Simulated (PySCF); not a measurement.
3-hydroxypyridine, C5H5NO.
Bonds: O1–C2, C2–C3 (aromatic), C3–C4 (aromatic), C4–C5 (aromatic), C5–N6 (aromatic), N6–C7 (aromatic), C2–C7 (aromatic). Hydrogens: H8 on O1; H9 on C3; H10 on C4; H11 on C5; H12 on C7.

The same species was optimised twice, with GFN2-xTB and with PBE0-D3(BJ)/def2-SVP (PySCF), and the same property calculations (PySCF, gas phase) were run on both structures.

```json
{"coordinate": "O1–C2 (Å)", "GFN2-xTB": "1.357", "PBE0-D3(BJ)/def2-SVP": "1.346", "change": "-0.011"}
{"coordinate": "C5–N6 (Å)", "GFN2-xTB": "1.321", "PBE0-D3(BJ)/def2-SVP": "1.329", "change": "+0.008"}
{"coordinate": "C2–C7 (Å)", "GFN2-xTB": "1.393", "PBE0-D3(BJ)/def2-SVP": "1.401", "change": "+0.008"}
{"coordinate": "C4–C5 (Å)", "GFN2-xTB": "1.388", "PBE0-D3(BJ)/def2-SVP": "1.396", "change": "+0.008"}
{"coordinate": "C3–C4 (Å)", "GFN2-xTB": "1.382", "PBE0-D3(BJ)/def2-SVP": "1.389", "change": "+0.007"}
{"coordinate": "N6–C7 (Å)", "GFN2-xTB": "1.319", "PBE0-D3(BJ)/def2-SVP": "1.326", "change": "+0.007"}
{"coordinate": "C2–C3 (Å)", "GFN2-xTB": "1.393", "PBE0-D3(BJ)/def2-SVP": "1.397", "change": "+0.004"}
{"coordinate": "C3–C4–C5 (°)", "GFN2-xTB": "118.7", "PBE0-D3(BJ)/def2-SVP": "119.2", "change": "+0.5"}
{"coordinate": "C4–C5–N6 (°)", "GFN2-xTB": "123.0", "PBE0-D3(BJ)/def2-SVP": "122.6", "change": "-0.4"}
{"coordinate": "C2–C3–C4 (°)", "GFN2-xTB": "118.6", "PBE0-D3(BJ)/def2-SVP": "118.3", "change": "-0.3"}
{"coordinate": "C2–C7–N6 (°)", "GFN2-xTB": "123.3", "PBE0-D3(BJ)/def2-SVP": "123.5", "change": "+0.2"}
{"coordinate": "C5–N6–C7 (°)", "GFN2-xTB": "118.6", "PBE0-D3(BJ)/def2-SVP": "118.4", "change": "-0.2"}
{"coordinate": "C3–C2–C7 (°)", "GFN2-xTB": "117.9", "PBE0-D3(BJ)/def2-SVP": "118.0", "change": "+0.1"}
{"coordinate": "O1–C2–C3 (°)", "GFN2-xTB": "119.2", "PBE0-D3(BJ)/def2-SVP": "119.1", "change": "-0.1"}
{"coordinate": "O1–C2–C7 (°)", "GFN2-xTB": "122.9", "PBE0-D3(BJ)/def2-SVP": "122.9", "change": "0.0"}
```

Rotational constants: A = 5906, B = 2713, C = 1859 MHz (GFN2-xTB) against A = 5851, B = 2704, C = 1849 MHz (PBE0-D3(BJ)/def2-SVP). Point groups within 0.08 Å: Cs and Cs.

On the GFN2-xTB structure: HOMO (eV) -6.99 [PBE0/pcSseg-1]; LUMO (eV) -0.78 [PBE0/pcSseg-1]; dipole (D) 1.30 [PBE0/pcSseg-1]; GIAO shielding of O1 (ppm) 226.8 [PBE0/pcSseg-1]; GIAO shielding of C2 (ppm) 27.7 [PBE0/pcSseg-1]; GIAO shielding of C3 (ppm) 60.2 [PBE0/pcSseg-1]; GIAO shielding of C4 (ppm) 57.8 [PBE0/pcSseg-1]; GIAO shielding of C5 (ppm) 39.4 [PBE0/pcSseg-1]; GIAO shielding of N6 (ppm) -97.0 [PBE0/pcSseg-1]; GIAO shielding of C7 (ppm) 46.4 [PBE0/pcSseg-1].

Problem. What do these properties become on the PBE0-D3(BJ)/def2-SVP structure?

Solution. 
```
                                    property          level  on GFN2-xTB  on PBE0-D3(BJ)/def2-SVP  change
                                   HOMO (eV)  PBE0/pcSseg-1        -6.99                    -6.96   +0.03
                                   LUMO (eV)  PBE0/pcSseg-1        -0.78                    -0.82   -0.04
                                  dipole (D)  PBE0/pcSseg-1         1.30                     1.36   +0.06
energy, GFN2-xTB geometry as zero (kcal/mol)  PBE0/pcSseg-1          0.0                     -0.2    -0.2
                  GIAO shielding of O1 (ppm)  PBE0/pcSseg-1        226.8                    226.5    -0.3
                  GIAO shielding of C2 (ppm)  PBE0/pcSseg-1         27.7                     27.0    -0.7
                  GIAO shielding of C3 (ppm)  PBE0/pcSseg-1         60.2                     58.9    -1.3
                  GIAO shielding of C4 (ppm)  PBE0/pcSseg-1         57.8                     55.1    -2.7
                  GIAO shielding of C5 (ppm)  PBE0/pcSseg-1         39.4                     37.4    -2.0
                  GIAO shielding of N6 (ppm)  PBE0/pcSseg-1        -97.0                   -101.3    -4.3
                  GIAO shielding of C7 (ppm)  PBE0/pcSseg-1         46.4                     44.8    -1.6
```

The heavy atoms differ by 0.007 Å rms after alignment. Among bonds between heavy atoms O1–C2 changes most (-0.011 Å). Changes are differences of the printed values. Neither structure is proved a minimum here.

Conformer computed: `[OH:1][c:2]1[cH:3][cH:4][cH:5][n:6][cH:7]1`: H–O1–C2–C3 180°.

Wall time of the runs with 12 atoms in the input: PBE0/pcSseg-1 NMR shielding (2 runs), 13 to 16 s each; PBE0-D3(BJ)/def2-SVP geometry optimisation, 26 s. They ran on one thread (processor not recorded). The times give a sense of scale, and aren't a controlled comparison.
